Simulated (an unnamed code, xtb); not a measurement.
Molecule: InF₃, charge 0, multiplicity 1. SMILES: [F][In]([F])[F]

Atoms: In1, F2, F3, F4. Bonds: In1-F2, In1-F3, In1-F4.

Optimised bond lengths (Å) and angles (degrees) at several levels: GFN1-xTB with xtb; GFN2-xTB with xtb; B3LYP-D3(BJ)/def2-TZVP with the unnamed code.

```json
[
 {"coordinate": "In1-F2", "GFN1-xTB": "1.864", "GFN2-xTB": "1.964", "B3LYP-D3(BJ)/def2-TZVP": "1.932"},
 {"coordinate": "F2-In1-F3", "GFN1-xTB": "120.0", "GFN2-xTB": "120.0", "B3LYP-D3(BJ)/def2-TZVP": "120.0"}
]
```
